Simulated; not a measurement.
Charge is removed step by step from the 7s down level of Lr+, starting from [Rn] 5f14 7s(up 1, down 1). Method: scalar-relativistic Kohn-Sham, PBE, spin-polarised, spherical densities, finite nucleus; Fermi nuclear charge, rms radius 5.95 fm (estimated from 0.836 A^(1/3) + 0.57 fm); computed with a radial shooting solver on a logarithmic mesh with Libxc functionals.

removed (e)  E - E(0) (eV)  eigenvalue (eV)  E minus straight line (eV)
0                    0.000          -11.441                       0.000
0.1                  1.174          -12.056                      -0.283
0.2                  2.410          -12.675                      -0.504
0.3                  3.708          -13.298                      -0.663
0.4                  5.068          -13.927                      -0.760
0.5                  6.492          -14.562                      -0.793
0.6                  7.979          -15.204                      -0.763
0.7                  9.531          -15.852                      -0.668
0.8                 11.147          -16.502                      -0.508
0.9                 12.829          -17.139                      -0.284
1                   14.570          -17.663                       0.000

Removing the whole electron costs 14.570 eV by Delta-SCF, against 11.441 eV from minus the eigenvalue at the starting occupation. Slater's transition state (half an electron removed) gives 14.562 eV. Integrating minus the eigenvalue over the occupation (Janak's theorem) gives 14.578 eV. In this scalar-relativistic scheme the density is built from large components alone, so the theorem holds only approximately. The mean slope of the eigenvalue, de/dn, is 6.22 eV per electron. Ionisation energy of Lr+ in the NIST Atomic Spectra Database: 14.54 eV (theoretical).

Beside tabulated values, note that scalar-relativistic runs lack spin-orbit coupling.

Time and hardware: 11 timed runs behind this took 0.45 to 0.47 s of wall time each (median 0.46 s), on one thread (processor not recorded).
